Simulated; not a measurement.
All-electron atom: the berkelium ion Bk3+ in [Rn] 5f8. Method: scalar-relativistic Kohn-Sham, BLYP, spin-polarised, spherical densities, finite nucleus; open shells are filled with parallel spins first (spin-orbit coupling, left out, can overturn this in heavy ions); Fermi nuclear charge, rms radius 5.82 fm (estimated from 0.836 A^(1/3) + 0.57 fm); computed with a radial shooting solver on a logarithmic mesh with Libxc functionals.

Normalised radial functions P(r) = r R(r), r in bohr:

```
   r/bohr * 6p down (the largest magnitude, 0.922, reaches the edge; | marks zero)
 0.001079                             *
 0.001246                             *
 0.001439                             *
 0.001662                             *
 0.001935                             *
 0.002235                             *
 0.002581                             *
 0.003005                             *
  0.00347                             |*
 0.004008                             |*
 0.004666                             |*
 0.005388                             |*
 0.006223                             |*
 0.007187                             | *
 0.008367                             | *
 0.009662                             | *
  0.01116                             |  *
  0.01299                             |  *
    0.015                             |   *
  0.01733                             |   *
  0.02017                             |    *
   0.0233                             |    *
   0.0269                             |    *
  0.03107                             |    *
  0.03617                             |   *
  0.04177                             |  *
  0.04824                             | *
  0.05616                             *
  0.06486                           * |
  0.07491                        *    |
   0.0872                       *     |
   0.1007                      *      |
   0.1163                       *     |
   0.1343                         *   |
   0.1564                             *
   0.1806                             |   *
   0.2086                             |       *
   0.2428                             |         *
   0.2804                             |        *
   0.3238                             |   *
    0.377                           * |
   0.4354                    *        |
   0.5028                *            |
   0.5807               *             |
    0.676                   *         |
   0.7807                           * |
   0.9017                             |       *
     1.05                             |                 *
    1.212                             |                       *
      1.4                             |                          *
     1.63                             |                         *
    1.882                             |                      *
    2.174                             |                 *
    2.511                             |           *
    2.923                             |      *
    3.375                             |   *
    3.898                             | *
    4.538                             |*
    5.241                             *
```

6p down: eigenvalue -49.033 eV, 4 radial nodes at r = 0.0554, 0.157, 0.359, 0.801 bohr, <r> = 1.64 bohr, 90 % of the charge inside 2.37 bohr.

Time and hardware: the calculation behind this needed 0.38 s of wall time on one thread (processor not recorded).
